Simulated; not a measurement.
The astatine ion At13+, configuration [Xe] 4f14 5d4. Method: Dirac Kohn-Sham, exchange-only PBE, spin-unpolarised, spherical densities, finite nucleus; open shells fill j = l - 1/2 first; Fermi nuclear charge, rms radius 5.5391 fm; computed with a radial shooting solver on a logarithmic mesh with Libxc functionals.

Unscreened Slater integrals over Kohn-Sham orbitals (eV). Large and small components are both included. Empty in this configuration: 5d5/2.

integral,value
"F0(5d3/2,5d3/2)",25.242
"F2(5d3/2,5d3/2)",13.533
"F0(5d3/2,5p3/2)",26.510
"F2(5d3/2,5p3/2)",14.139
"G1(5d3/2,5p3/2)",17.856
"G3(5d3/2,5p3/2)",11.335
"F0(5d3/2,5p1/2)",27.377
"G1(5d3/2,5p1/2)",17.076
"F0(5d3/2,5s1/2)",27.809
"G2(5d3/2,5s1/2)",12.790
"F0(5d3/2,5d5/2)",24.966
"F2(5d3/2,5d5/2)",13.383
"G2(5d3/2,5d5/2)",13.355
"G4(5d3/2,5d5/2)",9.1611
"F0(5p3/2,5p3/2)",28.052
"F2(5p3/2,5p3/2)",15.233
"F0(5p3/2,5p1/2)",29.142
"G2(5p3/2,5p1/2)",15.251
"F0(5p3/2,5s1/2)",29.686
"G1(5p3/2,5s1/2)",19.457
"F0(5p3/2,5d5/2)",26.177
"F2(5p3/2,5d5/2)",13.886
"G1(5p3/2,5d5/2)",17.393
"G3(5p3/2,5d5/2)",11.036
"F0(5p1/2,5p1/2)",30.447
"F0(5p1/2,5s1/2)",31.097
"G1(5p1/2,5s1/2)",21.601
"F0(5p1/2,5d5/2)",26.997
"G3(5p1/2,5d5/2)",10.351
"F0(5s1/2,5s1/2)",31.804
"F0(5s1/2,5d5/2)",27.404
"G2(5s1/2,5d5/2)",12.119
"F0(5d5/2,5d5/2)",24.703
"F2(5d5/2,5d5/2)",13.256
"F4(5d5/2,5d5/2)",9.0934

The run behind this needed 0.17 s on one thread (processor not recorded).
